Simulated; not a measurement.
Results at the PBE0-D4/def2-TZVP geometry: HOMO energy (PBE0/def2-TZVPP) -7.25 eV; HOMO–LUMO gap (PBE0/def2-TZVPP) 7.56 eV; HOMO energy (B3LYP/def2-TZVPP) -7.03 eV.

Each molecule was computed in one conformer, which needn't be the lowest.

**Question.** Which molecule gave them?
A. `Cc1ccc2ncccc2c1`
B. `C=CCCCCCCCC`
C. `CC(C)c1cccc(O)c1`
D. `CCCCSC`

**Answer.** B. The others give `CC(C)c1cccc(O)c1`: -6.39, 6.29, -6.18; `CCCCSC`: -6.20, 7.16, -5.98; `Cc1ccc2ncccc2c1`: -6.69, 5.22, -6.48.

B3LYP here is the variant with VWN-RPA as its local correlation; programs differ in this.

Wall-clock times of runs on species here: PBE0-D4/def2-TZVP relaxation (4 runs), 18 to 63 s each. They ran on one NVIDIA H100 GPU, with 2 to 4 threads of AMD EPYC 7R13. Shared hosts and GPUs; development build.
